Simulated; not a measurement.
The gradient vanishes at this geometry of CH4AlN, reached from a start meant as CH4AlN.

```xyz
7

H      1.0768     1.4259     0.5049
N      0.7040     0.5289     0.2117
C     -0.7919     0.3301     0.0292
Al     0.4597    -1.1165    -0.2857
H      1.1969    -2.4760    -0.6179
H     -1.3952     0.4018     0.9464
H     -1.2503     0.9059    -0.7885
```
Charge 0, spin multiplicity 1.

Task: Is this stationary point a minimum or a saddle point for PBE/def2-TZVP, restricted? Give the evidence from the Hessian.

Result: Minimum. Harmonic wavenumbers (cm⁻¹): 322, 424, 469, 596, 704, 754, 950, 982, 1066, 1131, 1441, 1921, 2955, 3007, 3507. Another start of this set ends 5.92 kcal/mol lower at this level (bonds 1 Al–C, 2 Al–H, 1 Al–N, 1 C–H, 1 C–N, 1 H–N; Cs).
